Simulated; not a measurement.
A geometry optimisation was started from the structure below. GeF3(OH), start shape: square pyramidal with the centre at the apex.

```xyz
6

Ge    -0.4299     0.0000     0.5571
O      1.3219     0.0000    -0.2598
H      2.0650     0.0000     0.3637
F     -0.4299     1.6671    -0.2203
F     -2.0970     0.0000    -0.2203
F     -0.4299    -1.6671    -0.2203
```
Charge 0, spin multiplicity 1.

Method: B3LYP (VWN5)-D3(BJ)/def2-TZVP, restricted.

After 16 energy evaluations the energy has fallen by 496.7 kJ/mol and the intended bonds are there, in a shape that is tetrahedral. The end point (Cs): first-order saddle, 78i cm⁻¹. The lowest imaginary mode moves mainly H3. The symmetry of the start probably held the run here.
Pushed off the saddle, the structure relaxes by a further 0.41 kJ/mol and now the bonds are those of the previous point, in a shape that is tetrahedral (now against before: another conformation, F–Ge–O–H torsions 60/180° against 0/121°). The end point (Cs): minimum.

Final geometry:
```xyz
6

Ge    -0.3100    -0.0506    -0.1723
O      1.3451    -0.2296     0.3301
H      1.6528     0.4691     0.9202
F     -0.5889     1.4086    -1.0273
F     -1.4062    -0.0522     1.1456
F     -0.6926    -1.3590    -1.1962
```

Bonds are judged by distance (1.2 times the sum of covalent radii, 1.32 for bridging hydrogen, 1.5 where pieces are held stiffly; atoms across a flat four-ring of two O, N, S or halogen bridges, and doubly bridged s-block atoms, are not joined).
